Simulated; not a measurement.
WCp(C6H6) (C11H11W). Charge 0, multiplicity 4. Geometry PBE-D4/def2-SVP; atoms count from 1.

```xyz
23

W     0.0616   -0.2269    0.1456
C    -1.1321   -2.2377    0.5793
C    -0.9872   -2.1115   -0.8407
C    -1.6813   -0.9137   -1.2479
C    -2.2559   -0.3154   -0.0782
C    -1.9211   -1.1394    1.0584
H    -0.7218   -3.0483    1.1949
H    -0.4572   -2.8075   -1.5022
H    -1.7772   -0.5404   -2.2744
H    -2.8685    0.5937   -0.0565
H    -2.2337   -0.9698    2.0957
C     1.1562    1.2485    1.4932
C     2.1524    0.3659    0.9650
C     2.2304    0.1646   -0.4492
C     1.3594    0.9420   -1.3188
C     0.7667    2.1819   -0.8157
C     0.3218    1.9976    0.5649
H     1.0039    1.3146    2.5810
H     2.7842   -0.2249    1.6441
H     2.9021   -0.6072   -0.8550
H     1.4353    0.7527   -2.4025
H     0.3052    2.9207   -1.4838
H    -0.4432    2.6605    1.0025
```

In the def2 sets W takes a core potential; there is no spin–orbit coupling. At PBE0-D4/def2-TZVP a doublet of charge 0 lies 2.33 eV below the quartet, each at its own geometry.

Estimate the Mulliken populations from the PBE0/def2-TZVP orbitals of the program.


```
atom  charge (e)  spin (α − β)  d electrons
  W1        0.51          2.31         4.22
  C2       -0.15          0.04            –
  C3       -0.16          0.02            –
  C4       -0.19         -0.01            –
  C5       -0.19         -0.02            –
  C6       -0.17          0.01            –
  H7        0.14          0.00            –
  H8        0.14          0.00            –
  H9        0.14          0.00            –
 H10        0.14          0.00            –
 H11        0.14          0.00            –
 C12       -0.24          0.01            –
 C13       -0.08          0.08            –
 C14       -0.23          0.01            –
 C15       -0.17         -0.11            –
 C16       -0.15          0.76            –
 C17       -0.17         -0.12            –
 H18        0.13          0.01            –
 H19        0.12          0.00            –
 H20        0.13          0.01            –
 H21        0.10          0.01            –
 H22        0.11         -0.04            –
 H23        0.10          0.01            –
```
Mulliken values depend strongly on the basis.

Where does the spin sit?

Summed by element: W 2.31, C 0.67, H 0.02, of 3 unpaired in all. Largest on single atoms: W1 2.31, C16 0.76, C17 -0.12.

And the Mayer bond orders between heavy atoms (over 0.3)?

W1–C2 0.42 (2.38 Å); W1–C3 0.40 (2.37 Å); W1–C4 0.41 (2.33 Å); W1–C5 0.41 (2.33 Å); W1–C6 0.40 (2.37 Å); W1–C12 0.58 (2.28 Å); W1–C13 0.42 (2.32 Å); W1–C14 0.58 (2.28 Å); W1–C15 0.57 (2.28 Å); W1–C17 0.56 (2.28 Å); C2–C3 1.25 (1.43 Å); C2–C6 1.24 (1.43 Å); C3–C4 1.20 (1.44 Å); C4–C5 1.25 (1.43 Å); C5–C6 1.19 (1.44 Å); C12–C13 1.22 (1.43 Å); C12–C17 1.13 (1.46 Å); C13–C14 1.23 (1.43 Å); C14–C15 1.13 (1.46 Å); C15–C16 1.13 (1.46 Å); C16–C17 1.13 (1.46 Å).
